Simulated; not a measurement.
Results of a calculation; reference values are marked as such.
Task: These are the eigenvalues of the occupied orbitals of an atom or ion with whole-number occupations (hartree). Level of theory: Dirac Kohn-Sham, PBE, spin-unpolarised, spherical densities, point nucleus (a radial shooting solver on a logarithmic mesh with Libxc functionals).

| orbital | eigenvalue |
|---|---|
| 1s1/2 | -6424.272 |
| 2s1/2 | -1291.824 |
| 2p1/2 | -1250.285 |
| 2p3/2 | -924.4787 |
| 3s1/2 | -350.8972 |
| 3p1/2 | -332.4484 |
| 3p3/2 | -254.2756 |
| 3d3/2 | -227.8347 |
| 3d5/2 | -213.9425 |
| 4s1/2 | -106.3185 |
| 4p1/2 | -97.72684 |
| 4p3/2 | -75.73540 |
| 4d3/2 | -63.03140 |
| 4d5/2 | -59.35892 |
| 4f5/2 | -42.67807 |
| 4f7/2 | -41.61143 |
| 5s1/2 | -34.84344 |
| 5p1/2 | -31.13290 |
| 5p3/2 | -24.86323 |
| 5d3/2 | -19.58046 |
| 5d5/2 | -18.63913 |
| 6s1/2 | -13.76973 |
| 5f5/2 | -12.34606 |
| 6p1/2 | -12.33127 |
| 5f7/2 | -12.13438 |
| 6p3/2 | -10.59574 |

Which element is it, and in what charge state? The configuration may be excited. Open shells, if any, are shared by 2j + 1.

Result: Z = 108, hassium, charge +15: Hs15+ in [Rn] 5f7. The list shows which subshells hold electrons but not how many an open one holds; the 1s level, -6424.3 hartree, gives Z - s = 113.4 by -(Z - s)^2/2, which with screening and relativity narrows Z to a few neighbours, and the depths of the outer levels then fix element, charge and occupations together.

The calculation behind this took 0.24 s on one thread (processor not recorded).
